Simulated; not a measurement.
Reactions of `[SiH3]B[SiH2]Cl`.

Calculated with an electronic-structure code (gas phase, PBE0-D4/def2-TZVP geometries, no zero-point term in ΔE). CCSD(T)/CBS is the MP2 limit (def2-TZVPP, def2-QZVPP) plus CCSD(T) − MP2 in def2-TZVPP, frozen cores. This one scheme is used for every species. Functionals use def2-TZVPP. Elements past krypton have def2 core potentials. For Br, Cd, In, Se, Sn outer-core shells are correlated without core-valence functions, which leaves a few kJ/mol of doubt a bond. Scalar relativity is left out up to krypton. Each species was taken in one conformer, which may not be the lowest.

```csv
reaction,CCSD(T)/CBS(def2) (kJ/mol)
`[SiH3]B[SiH2]Cl` + `[SiH3][CH2][InH2]` → `[SiH3]B[CH2][InH2]` + `[SiH3][SiH2]Cl`,-79
`[SiH3]B[SiH2]Cl` + `OC(O)Br` → `Cl[SiH2]BBr` + `OC(O)[SiH3]`,-121
`[SiH3]B[SiH2]Cl` + `C[SeH]` → `C[Se]B[SiH3]` + `[SiH3]Cl`,-127
`[SiH3]B[SiH2]Cl` + `FC(F)(F)[SiH3]` → `[SiH3]B[SiH3]` + `FC(F)(F)[SiH2]Cl`,5
`[SiH3]B[SiH2]Cl` + `C[O][Sn][S]C` → `CB[SiH2]Cl` + `C[S][Sn][O][SiH3]`,?
`[SiH3]B[SiH2]Cl` + `OCB(F)O[SiH3]` → `OCB(F)[SiH2]Cl` + `[SiH3]BO[SiH3]`,?
`[SiH3]B[SiH2]Cl` + `C[O][Cd][NH2]` → `[NH2][Cd][O][SiH3]` + `CB[SiH2]Cl`,?
`[SiH3]B[SiH2]Cl` + `OB(S)Cl` → `[SiH3]BCl` + `OB(S)[SiH2]Cl`,-4
`[SiH3]B[SiH2]Cl` + `F[SiH2][NH][AlH2]` → `F[SiH2]B[SiH3]` + `[AlH2][NH][SiH2]Cl`,11
`[SiH3]B[SiH2]Cl` + `CC[O][SnH2][CH3]` → `CCO[SiH2]Cl` + `[CH3][SnH2][BH][SiH3]`,-94
```

Q: Fill in the missing values. (Best estimate.)

A: Computed: `[SiH3]B[SiH2]Cl` + `C[O][Sn][S]C` → `CB[SiH2]Cl` + `C[S][Sn][O][SiH3]`: -235.1 kJ/mol; `[SiH3]B[SiH2]Cl` + `OCB(F)O[SiH3]` → `OCB(F)[SiH2]Cl` + `[SiH3]BO[SiH3]`: +32.8 kJ/mol; `[SiH3]B[SiH2]Cl` + `C[O][Cd][NH2]` → `[NH2][Cd][O][SiH3]` + `CB[SiH2]Cl`: -236.9 kJ/mol.

Largest T1 diagnostic: 0.016, for `C[O][Sn][S]C`.

Wall times of runs on species here (5 to 15 atoms): PBE0-D4/def2-TZVPP single point (30 runs), 1.1 to 16 s each on 2 to 4 threads, plus one NVIDIA H100 GPU for 2 of the runs; PBE0-D4/def2-TZVP vibrational analysis (24 runs), 13 s to 5.2 min each on 2 to 4 threads. They ran on various AMD EPYC, Arm Neoverse and Intel Xeon processors (where recorded). Some hosts and some GPUs were shared with other jobs. The program was a development build.
